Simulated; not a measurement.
The curium ion Cm81+, configuration [Ne] 3s2 3p3. Calculated with a radial shooting solver on a logarithmic mesh with Libxc functionals: scalar-relativistic Kohn-Sham, PBEsol, spin-polarised, spherical densities, finite nucleus; open shells are filled with parallel spins first (spin-orbit coupling, left out, can overturn this in heavy ions); Fermi nuclear charge, rms radius 5.8153 fm.

Normalised radial functions P(r) = r R(r), r in bohr:

| r | 3s down | 3p up |
|---|---|---|
| 0.0005785 | 0.4887 | 0.0115 |
| 0.0007966 | 0.5999 | 0.0191 |
| 0.001097 | 0.7278 | 0.0317 |
| 0.001511 | 0.8692 | 0.0525 |
| 0.002097 | 1.0189 | 0.0877 |
| 0.002888 | 1.1518 | 0.1440 |
| 0.003977 | 1.2405 | 0.2343 |
| 0.005477 | 1.2365 | 0.3755 |
| 0.007543 | 1.0746 | 0.5876 |
| 0.01039 | 0.6843 | 0.8868 |
| 0.01431 | 0.0267 | 1.2659 |
| 0.0197 | -0.8337 | 1.6594 |
| 0.02713 | -1.6351 | 1.8952 |
| 0.03736 | -1.8879 | 1.6808 |
| 0.05145 | -1.0795 | 0.7223 |
| 0.07085 | 0.7771 | -0.9373 |
| 0.09758 | 2.6538 | -2.5602 |
| 0.1344 | 3.0958 | -3.0114 |
| 0.1851 | 1.9342 | -2.0133 |
| 0.2548 | 0.6159 | -0.7172 |
| 0.3509 | 0.0835 | -0.1144 |

3s down: eigenvalue -12773.6 eV, 2 radial nodes at r = 0.0145, 0.0628 bohr, <r> = 0.130 bohr, 90 % of the charge inside 0.190 bohr. 3p up: eigenvalue -11558.2 eV, 1 radial node at r = 0.0598 bohr, <r> = 0.132 bohr, 90 % of the charge inside 0.197 bohr.

The run behind this needed 0.11 s of wall time on one thread (processor not recorded).
